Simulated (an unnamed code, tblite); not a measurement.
Series Cp2ZrX2: gap (eV) at several levels, gas phase, relaxed structures; the unnamed code, xTB through tblite. Core potentials for Zr in the def2 sets, no spin–orbit coupling. Singlets are spin-restricted. Names give formal oxidation states. The structures are stationary points that may keep the symmetry of their start.

```csv
species,state,geometry,PBE-D4/def2-SVP,PBE-D4/def2-TZVP,r2SCAN-D4/def2-TZVP,PBE0-D4/def2-SVP,PBE0-D4/def2-TZVP
ZrCp2Cl2 (C10H10Cl2Zr),singlet,PBE-D4/def2-SVP,3.31,3.25,3.58,5.17,5.10
ZrCp2(OH)2 (C10H12O2Zr),singlet,r2SCAN-D4/def2-SVP,4.38,4.31,4.66,6.33,6.23
ZrCp2(CN)2 (C12H10N2Zr),singlet,PBE-D4/def2-SVP,3.10,3.04,3.32,4.94,4.87
ZrCp2(CCH)2 (C14H12Zr),singlet,PBE-D4/def2-SVP,2.94,2.90,3.21,4.76,4.71
ZrCp2(SeMe)2 (C12H16Se2Zr),singlet,PBE-D4/def2-SVP,2.29,2.31,2.61,3.96,3.98
```

Q: Estimate the column for GFN2-xTB.

A: ZrCp2Cl2 (C10H10Cl2Zr) 2.24; ZrCp2(OH)2 (C10H12O2Zr) 2.92; ZrCp2(CN)2 (C12H10N2Zr) 1.83; ZrCp2(CCH)2 (C14H12Zr) 2.29; ZrCp2(SeMe)2 (C12H16Se2Zr) 1.66.

Over the 5 species that have every level, the mean is 2.19 at GFN2-xTB, 3.20 at PBE-D4/def2-SVP, 3.16 at PBE-D4/def2-TZVP, 3.48 at r2SCAN-D4/def2-TZVP, 5.03 at PBE0-D4/def2-SVP, 4.98 at PBE0-D4/def2-TZVP. Orbital gaps grow with the share of exact exchange and aren't one observable across functionals.
